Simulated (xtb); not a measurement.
C4H4Cl2, SMILES C(Cl)(=C)/C=C\Cl. All values are semi-empirical tight-binding results from xtb (GFN2-xTB unless named), good for trends rather than for accurate numbers. Geometry optimised at GFN2-xTB. The structure was generated by enumeration; whether it is a known compound was not checked. Other conformers were not sampled.

Estimate the properties. (Estimate from the structure and the level; the computed values follow.)


point group as xtb finds it: Cs
orbital gap: 3.19 eV
dipole moment: 2.42 D
zero-point energy: 40.7 kcal/mol
G − E(el) at 298.15 K (modified RRHO): 20.9 kcal/mol
static polarisability (D4 model): 74.9 bohr³
solvation energy, GFN2-xTB/ALPB(water): -3.4 kcal/mol
solvation energy, GFN2-xTB/ALPB(benzene): -5.9 kcal/mol
